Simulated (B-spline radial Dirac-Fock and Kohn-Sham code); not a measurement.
Core-level shifts of bohrium with charge state

Model: ΔSCF Dirac-Fock with Breit, self-energy and vacuum polarisation, finite nucleus, configuration average. Program: a radial B-spline solver. Each ion is free and in its tabulated ground configuration. Correlation and solid-state effects are left out.

Reference: Bh⁸²⁺, [Ar] 3d7, with L1 (2s) 40433.1 eV, L2 (2p1/2) 39440.2 eV, M1 (3s) 15116.2 eV, M2 (3p1/2) 14685.8 eV, M3 (3p3/2) 12530.0 eV, Kα1 (K-L3) 144616.9 eV, Kβ1 (K-M3) 163167.7 eV, Lℓ (L3-M1) 15964.6 eV. Shifts from it, in eV (a dash: the subshell is empty, belongs to an open shell averaged over j, or its hole state is left out as unreliable):

```csv
ion,configuration,L1 (2s),L2 (2p1/2),M1 (3s),M2 (3p1/2),M3 (3p3/2),Kα1,Kβ1,Lℓ
Bh⁸³⁺,[Ar] 3d6,+268.8,+272.9,+204.6,+209.7,+193.3,+11.69,+84.35,+61.35
Bh⁸⁴⁺,[Ar] 3d5,+539.8,+548.1,+410.6,+420.8,+388.0,+23.74,+169.95,+123.60
Bh⁸⁵⁺,[Ar] 3d4,+813.1,+825.7,+617.9,+633.4,+584.0,+36.16,+256.80,+186.73
Bh⁸⁶⁺,[Ar] 3d3,+1088.7,+1105.8,+826.5,+847.4,+781.3,+48.96,+344.91,+250.76
```

Over this range L1 (2s) moves by +1088.7 eV and Kα1 by +49.0 eV: a line is a difference of two levels that shift in the same direction.

Values without a named source are computed, but for edge energies of neutral atoms, which are taken from tables.
